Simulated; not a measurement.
The mean radii <r> (bohr) of the occupied orbitals of an atom or ion are listed with their occupations. Calculated with a radial shooting solver on a logarithmic mesh with Libxc functionals: scalar-relativistic Kohn-Sham, PBE, spin-unpolarised, spherical densities, point nucleus.

| orbital | occ. | <r> |
|---|---|---|
| 1s | 2 | 0.01552 |
| 2s | 2 | 0.06504 |
| 2p | 6 | 0.05930 |
| 3s | 2 | 0.1619 |
| 3p | 6 | 0.1623 |
| 3d | 5 | 0.1451 |

Name the element and its charge.

Answer. Z = 84, polonium, charge +61: Po61+ in [Ar] 3d5. The 1s radius gives Z: for a bare nucleus <r> = (2 gamma + 1)/(2Z) with gamma = sqrt(1 - (Z/c)^2), 0.01536 bohr for Z = 84, and screening makes it slightly larger (0.01552 here). The occupations add up to 23, and the charge is Z minus that.

Time and hardware: the calculation behind this took 0.07 s on one thread (processor not recorded).
